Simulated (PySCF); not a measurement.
**CH10FGeNSi2**

The system: CH10FGeNSi2, a small molecule; neutral, singlet. The structure, one conformer, was relaxed in the gas phase by PBE0-D3(BJ)/def2-SVP. No frequency run checks that it is a minimum.

SMILES: [F][GeH]([CH2][SiH3])[NH][SiH3]

```xyz
16

Ge   -0.195   -0.045    1.533
N     0.958    1.093    0.705
Si    0.623    2.111   -0.670
C    -1.132   -1.139    0.245
Si   -0.018   -1.894   -1.074
F    -1.411    0.903    2.365
H     0.568   -0.800    2.629
H     1.766    1.343    1.270
H     1.660    1.957   -1.737
H     0.560    3.561   -0.307
H    -0.702    1.685   -1.212
H    -1.643   -1.942    0.802
H    -1.916   -0.525   -0.225
H     1.137   -2.591   -0.428
H     0.512   -0.837   -1.985
H    -0.779   -2.891   -1.888
```
Atoms count from 1 in this order.

Shieldings: GIAO PBE0/pcSseg-1. Shifts are against computed references at the same level: C TMS (σ 184.4 ppm), H TMS (σ 31.27 ppm), Si TMS (σ 352.0 ppm). Core levels by delta-SCF with SCAN, pcX-2 on the ionised atom and pcseg-1 elsewhere, spin-free X2C (2p3/2 is the spin-free 2p value less a third of a first-order spin-orbit splitting); from the vacuum level, for chosen atoms.

Q: Give the NMR and core-level values of the distinct atoms.

A: 
```
      atoms              bonded to  σ (ppm)  δ (ppm)  core level (eV)
        Ge1  1 C + 1 F + 1 N + 1 H   1268.2        -                -
         N2      1 Ge + 1 Si + 1 H    238.2        -        1s 404.27
        Si3              1 N + 3 H    404.7    -52.8     2p3/2 107.07
         C4      1 Ge + 1 Si + 2 H    191.9     -7.4        1s 290.29
        Si5              1 C + 3 H    424.0    -72.0     2p3/2 106.84
         F6                   1 Ge    339.8        -        1s 690.67
         H7                   1 Ge    25.89     5.38                -
         H8                    1 N    30.84     0.43                -
 H9 H10 H11                   1 Si    26.54     4.72                -
        H12                    1 C    31.00     0.27                -
        H13                    1 C    30.56     0.70                -
H14 H15 H16                   1 Si    27.27     4.00                -
```

Values are those of this one static structure, with the three H of a rotating XH3 group averaged; atoms that internal rotation interchanges would show their mean in an NMR spectrum.

Q: By CAM-B3LYP/def2-SVPD (TDDFT singlets, Tamm-Dancoff triplets, ionisation by delta-SCF), where does absorption start, and what does vertical ionisation take?

A: The lowest singlet lies at 6.56 eV (f 0.013), the strongest of the first 6 at 7.71 eV (f 0.057), the lowest triplet at 6.15 eV; vertical ionisation takes 9.84 eV.

Shieldings and excitations lack spin-orbit coupling, which matters at and next to atoms heavier than Zn.

The 3 runs behind this took 4.6 min in all, one thread each of Arm Neoverse V1 on a shared host, launched as `OMP_NUM_THREADS=1 python cluster_run.py task.json out`.
